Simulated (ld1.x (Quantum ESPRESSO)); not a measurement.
## americium (Am): PAW pseudisation with LDA (PZ), non-relativistic reference atom.

Input for ld1.x (Quantum ESPRESSO) 7.5:

```
&input
   title='Am', zed=95., rel=0, dft='PZ', iswitch=3,
   config='[Rn] 5f6 6d1 7s0 7p0',
   nld=3, rlderiv=4.25, eminld=-3.0, emaxld=5.0, deld=0.02
 /
 &inputp
   pseudotype=3, lpaw=.true., tm=.true., lloc=-1, rcloc=3.25,
   nlcc=.true., rcore=1.95,
   which_augfun='BG', rmatch_augfun=2.75,
   file_pseudopw='Am.UPF', file_wfcaegen='ae.wfc', file_wfcncgen='nc.wfc', file_beta='beta', file_chi='chi', file_wfcusgen='us.wfc'
 /
6
7S  1  0   0.00   0.00  2.45  3.00  0.0
7S  1  0   0.00  -0.65  2.45  3.00  0.0
7P  2  1   0.00   0.00  3.05  3.45  0.0
7P  2  1   0.00   3.15  3.05  3.45  0.0
6D  3  2   1.00   0.00  2.80  3.90  0.0
6D  3  2   0.00   1.55  2.80  3.90  0.0
 &test
   configts(1)='6d1 7s0 7p0'
 /
```

Command:

```bash
ld1.x < Am.in > Am.out
```

Output (shortened: banner, matrices, multipoles, cross overlaps and the repeated all-electron block are left out):

```
Program LD1 v.7.5
     --------------------------- All-electron run ----------------------------

     Am

     atomic number is 95.00
     dft =PZ   lsd =0 sic =0 latt =0  beta=0.20 tr2=1.0E-14
     Exchange-correlation= PZ
                           (   1   1   0   0   0   0   0)
     mesh =1293 r(mesh) =  99.09937 a.u. xmin = -7.00 dx = 0.01250
     1 Ry =  13.60569312 eV

     n l     nl                  e(Ry)          e(Ha)          e(eV)
     1 0     1S 1( 2.00)     -7889.0932     -3944.5466   -107336.5808
     2 0     2S 1( 2.00)     -1378.2583      -689.1291    -18752.1589
     2 1     2P 1( 6.00)     -1335.2971      -667.6486    -18167.6427
     3 0     3S 1( 2.00)      -351.7486      -175.8743     -4785.7828
     3 1     3P 1( 6.00)      -330.5169      -165.2584     -4496.9111
     4 0     4S 1( 2.00)       -90.8987       -45.4493     -1236.7392
     4 1     4P 1( 6.00)       -80.9854       -40.4927     -1101.8622
     3 2     3D 1(10.00)      -290.7211      -145.3606     -3955.4622
     5 0     5S 1( 2.00)       -20.6719       -10.3360      -281.2556
     5 1     5P 1( 6.00)       -16.7475        -8.3738      -227.8617
     4 2     4D 1(10.00)       -62.4355       -31.2177      -849.4779
     6 0     6S 1( 2.00)        -3.7721        -1.8861       -51.3226
     5 2     5D 1(10.00)        -9.8384        -4.9192      -133.8587
     4 3     4F 1(14.00)       -36.6260       -18.3130      -498.3215
     6 1     6P 1( 6.00)        -2.6718        -1.3359       -36.3511
     5 3     5F 1( 6.00)        -1.9301        -0.9650       -26.2598
     6 2     6D 1( 1.00)        -1.1375        -0.5688       -15.4765
     7 0     7S 1( 0.00)        -0.9739        -0.4870       -13.2509
     7 1     7P 1( 0.00)        -0.7280        -0.3640        -9.9045

     final scf error:  6.5E-15 reached in  26 iterations

     Etot =  -55377.475937 Ry,  -27688.737969 Ha, -753448.943530 eV

     Ekin =   55362.694664 Ry,   27681.347332 Ha,  753247.834058 eV
     Encl = -131293.981248 Ry,  -65646.990624 Ha,-1786345.617758 eV
     Eh   =   21449.475471 Ry,   10724.737736 Ha,  291834.980909 eV
     Exc  =    -895.664824 Ry,    -447.832412 Ha,  -12186.140739 eV

     normalization and overlap integrals

     s(1S/1S) =  1.000000  <r> =   0.0159  <r2> =    0.0003  r(max) =   0.0105
     s(2S/2S) =  1.000000  <r> =   0.0665  <r2> =    0.0052  r(max) =   0.0569
     s(2P/2P) =  1.000000  <r> =   0.0561  <r2> =    0.0038  r(max) =   0.0443
     s(3S/3S) =  1.000000  <r> =   0.1653  <r2> =    0.0311  r(max) =   0.1547
     s(3P/3P) =  1.000000  <r> =   0.1566  <r2> =    0.0283  r(max) =   0.1435
     s(4S/4S) =  1.000000  <r> =   0.3509  <r2> =    0.1384  r(max) =   0.3358
     s(4P/4P) =  1.000000  <r> =   0.3497  <r2> =    0.1384  r(max) =   0.3316
     s(3D/3D) =  1.000000  <r> =   0.1355  <r2> =    0.0213  r(max) =   0.1118
     s(5S/5S) =  1.000000  <r> =   0.7169  <r2> =    0.5736  r(max) =   0.6846
     s(5P/5P) =  1.000000  <r> =   0.7451  <r2> =    0.6224  r(max) =   0.7020
     s(4D/4D) =  1.000000  <r> =   0.3445  <r2> =    0.1361  r(max) =   0.3194
     s(6S/6S) =  1.000000  <r> =   1.6002  <r2> =    2.8578  r(max) =   1.4494
     s(5D/5D) =  1.000000  <r> =   0.8218  <r2> =    0.7658  r(max) =   0.7472
     s(4F/4F) =  1.000000  <r> =   0.3287  <r2> =    0.1256  r(max) =   0.2681
     s(6P/6P) =  1.000000  <r> =   1.7938  <r2> =    3.6126  r(max) =   1.6018
     s(5F/5F) =  1.000000  <r> =   1.1537  <r2> =    1.5993  r(max) =   0.9013
     s(6D/6D) =  1.000000  <r> =   2.5371  <r2> =    7.3650  r(max) =   2.1088
     s(7S/7S) =  1.000000  <r> =   3.7924  <r2> =   15.9832  r(max) =   3.4768
     s(7P/7P) =  1.000000  <r> =   4.4433  <r2> =   21.9997  r(max) =   4.0395

     ------------------------ End of All-electron run ------------------------

     --------------------- Generating PAW atomic setup --------------------

      Generating local potential from pseudized AE potential:
      Matching radius rcloc =   3.2500

      Local pseudo, rcloc= 3.226 Estimated cut-off energy=     2.22 Ry

      Computing core charge for nlcc:

       r > 1.96 : true rho core
       r < 1.96 : rho core = a sin(br)/r    a=   5.52  b=   1.31

      Integrated core pseudo-charge :  11.67
      Wfc-us  7S rcutus= 2.993  Estimated cut-off energy=    13.30 Ry
      Wfc-us  7S rcutus= 2.993  Estimated cut-off energy=    13.62 Ry
      Wfc-us  7P rcutus= 3.477  Estimated cut-off energy=     5.83 Ry
      Wfc-us  7P rcutus= 3.477  Estimated cut-off energy=    12.62 Ry
      Wfc-us  6D rcutus= 3.940  Estimated cut-off energy=     7.80 Ry
      Wfc-us  6D rcutus= 3.940  Estimated cut-off energy=     9.40 Ry

     Required augmentation: BG   radius:    2.750000
     Message from routine us2paw:
     WARNING: using Bloechl style augmentation functions is not a good idea, as analytical overlap are not implemented in pwscf: use BESSEL or GAUSS instead.
     Message from routine us2paw:
     WARNING: using Bloechl style augmentation functions is not a good idea, as analytical overlap are not implemented in pwscf: use BESSEL or GAUSS instead.
     Message from routine us2paw:
     WARNING: using Bloechl style augmentation functions is not a good idea, as analytical overlap are not implemented in pwscf: use BESSEL or GAUSS instead.
     Message from routine us2paw:
     WARNING: using Bloechl style augmentation functions is not a good idea, as analytical overlap are not implemented in pwscf: use BESSEL or GAUSS instead.
     [... 1 repeated lines left out ...]
     WARNING: using Bloechl style augmentation functions is not a good idea, as analytical overlap are not implemented in pwscf: use BESSEL or GAUSS instead.
     [... 1 repeated lines left out ...]
     WARNING: using Bloechl style augmentation functions is not a good idea, as analytical overlap are not implemented in pwscf: use BESSEL or GAUSS instead.
     [... 1 repeated lines left out ...]
     WARNING: using Bloechl style augmentation functions is not a good idea, as analytical overlap are not implemented in pwscf: use BESSEL or GAUSS instead.
     [... 1 repeated lines left out ...]
     WARNING: using Bloechl style augmentation functions is not a good idea, as analytical overlap are not implemented in pwscf: use BESSEL or GAUSS instead.
     [... 1 repeated lines left out ...]
     WARNING: using Bloechl style augmentation functions is not a good idea, as analytical overlap are not implemented in pwscf: use BESSEL or GAUSS instead.
     [... 1 repeated lines left out ...]
     WARNING: using Bloechl style augmentation functions is not a good idea, as analytical overlap are not implemented in pwscf: use BESSEL or GAUSS instead.
     [... 1 repeated lines left out ...]
     WARNING: using Bloechl style augmentation functions is not a good idea, as analytical overlap are not implemented in pwscf: use BESSEL or GAUSS instead.
     [... 1 repeated lines left out ...]
     WARNING: using Bloechl style augmentation functions is not a good idea, as analytical overlap are not implemented in pwscf: use BESSEL or GAUSS instead.
     [... 1 repeated lines left out ...]
     WARNING: using Bloechl style augmentation functions is not a good idea, as analytical overlap are not implemented in pwscf: use BESSEL or GAUSS instead.
     [... 1 repeated lines left out ...]
     WARNING: using Bloechl style augmentation functions is not a good idea, as analytical overlap are not implemented in pwscf: use BESSEL or GAUSS instead.
     [... 1 repeated lines left out ...]
     WARNING: using Bloechl style augmentation functions is not a good idea, as analytical overlap are not implemented in pwscf: use BESSEL or GAUSS instead.
     [... 1 repeated lines left out ...]
     WARNING: using Bloechl style augmentation functions is not a good idea, as analytical overlap are not implemented in pwscf: use BESSEL or GAUSS instead.
     [... 1 repeated lines left out ...]
     WARNING: using Bloechl style augmentation functions is not a good idea, as analytical overlap are not implemented in pwscf: use BESSEL or GAUSS instead.
     [... 1 repeated lines left out ...]
     WARNING: using Bloechl style augmentation functions is not a good idea, as analytical overlap are not implemented in pwscf: use BESSEL or GAUSS instead.
     [... 1 repeated lines left out ...]
     WARNING: using Bloechl style augmentation functions is not a good idea, as analytical overlap are not implemented in pwscf: use BESSEL or GAUSS instead.
     [... 1 repeated lines left out ...]
     WARNING: using Bloechl style augmentation functions is not a good idea, as analytical overlap are not implemented in pwscf: use BESSEL or GAUSS instead.
     [... 1 repeated lines left out ...]
     WARNING: using Bloechl style augmentation functions is not a good idea, as analytical overlap are not implemented in pwscf: use BESSEL or GAUSS instead.
     [... 1 repeated lines left out ...]
     WARNING: using Bloechl style augmentation functions is not a good idea, as analytical overlap are not implemented in pwscf: use BESSEL or GAUSS instead.
     [... 1 repeated lines left out ...]
     WARNING: using Bloechl style augmentation functions is not a good idea, as analytical overlap are not implemented in pwscf: use BESSEL or GAUSS instead.
     [... 1 repeated lines left out ...]
     WARNING: using Bloechl style augmentation functions is not a good idea, as analytical overlap are not implemented in pwscf: use BESSEL or GAUSS instead.
     [... 1 repeated lines left out ...]
     WARNING: using Bloechl style augmentation functions is not a good idea, as analytical overlap are not implemented in pwscf: use BESSEL or GAUSS instead.
     Gaussians generated with zeta:     4.000000

     Estimated PAW energy = -896.148178 Ryd

     ------------------- End of pseudopotential generation -------------------

     Computing logarithmic derivative in   4.27333

       Warning: n=1, l=0 expected 0 nodes, found 1
       Setting wfc to zero for this iteration
       (This warning will only be printed once per wavefunction)

       Zero norm: self consistency problem; state:  2 (l=  0, j=0.0)

       Warning: n=2, l=1 expected 0 nodes, found 1
       Setting wfc to zero for this iteration
       (This warning will only be printed once per wavefunction)

       Zero norm: self consistency problem; state:  3 (l=  1, j=0.0)
     Computing logarithmic derivative in   4.27333
     Computing the partial wave expansion
     R is outside the sphere for l=    0 j= 0.00
     R is outside the sphere for l=    0 j= 0.00
     R is outside the sphere for l=    1 j= 0.00
     R is outside the sphere for l=    1 j= 0.00
     R is outside the sphere for l=    2 j= 0.00
     R is outside the sphere for l=    2 j= 0.00

     ---------------------- Testing the pseudopotential ----------------------

     Am

     atomic number is 95.00   valence charge is  3.00
     dft = SLA  PZ   NOGX NOGC   lsd =0 sic =0 latt =0  beta=0.20 tr2=1.0E-14
     mesh =1293 r(mesh) =  99.09937 xmin = -7.00 dx = 0.01250

     n l     nl             e AE (Ry)        e PS (Ry)    De AE-PS (Ry)
     3 2     6D   1( 1.00)       -1.13750       -1.13750        0.00000
     1 0     7S   1( 0.00)       -0.97393       -0.97393        0.00000
     2 1     7P   1( 0.00)       -0.72797       -0.72797        0.00000

     eps = 8.8E-24  iter =  1

     Etot =  -55377.475937 Ry,  -27688.737969 Ha, -753448.943530 eV
     Etotps =  -896.148178 Ry,    -448.074089 Ha,  -12192.717108 eV

     Ekin =       7.136528 Ry,       3.568264 Ha,      97.097409 eV
     Encl =      -7.975867 Ry,      -3.987933 Ha,    -108.517194 eV
     Ehrt =       0.355984 Ry,       0.177992 Ha,       4.843415 eV
     Ecxc =    -895.664824 Ry,    -447.832412 Ha,  -12186.140739 eV
     (Ecc =     -11.513883 Ry,      -5.756941 Ha,    -156.654353 eV)

     ---------------------- End of pseudopotential test ----------------------
```

Note: ghost state, extra bound levels that the all-electron valence spectrum of the same l lacks: s at -53.6 eV. A true bound ghost makes a file unfit for plane-wave use.

Generation and configuration tests took about 1 s on one core of a shared server CPU.
